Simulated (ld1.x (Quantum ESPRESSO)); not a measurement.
**Building the TM potential for iridium (LDA (PZ), scalar-relativistic).**

| Item | Value |
| --- | --- |
| Element | iridium |
| Generator | ld1.x (Quantum ESPRESSO) 7.5 |
| Type | norm-conserving Troullier–Martins (Kleinman–Bylander form) |
| Functional | LDA (PZ) |
| Relativity | scalar-relativistic |
| Frozen core | [Xe] 4f14 |
| Valence charge | 9 |
| Reference configuration | 5d7 6s2 6p0 |
| Partial waves | 6p (bound, empty): rc 2.60 bohr; 5d (bound): rc 1.75 bohr; 6s (bound): rc 1.15 bohr |
| Local potential | the s channel |
| Core correction | none |

All-electron outer shells of the reference configuration (LDA (PZ), scalar-relativistic, ld1.x):

```csv
shell,level (eV),outermost node (bohr),outermost maximum (bohr)
4f,-62.55,–,0.39
5p,-54.92,0.54,1.01
5d,-7.36,0.59,1.31
6s,-6.59,1.17,2.38
6p,-1.35,1.39,3.43
```

**Question.** Does this generation succeed?

**Answer.** No. ld1.x (Quantum ESPRESSO) 7.5 stopped with "run_pseudo: Errors in PS-KS equation": the pseudo-atom solver did not find the valence states with the expected number of nodes, which is the usual sign of a ghost state. The 6s radius of 1.15 bohr lies inside the outermost node of the all-electron wave at 1.17 bohr. Before that it printed "Warning: n=3, l=2 expected 0 nodes, found *".

Time and hardware: the calculation behind this lasted 0.57 s of wall time on one thread (processor not recorded).
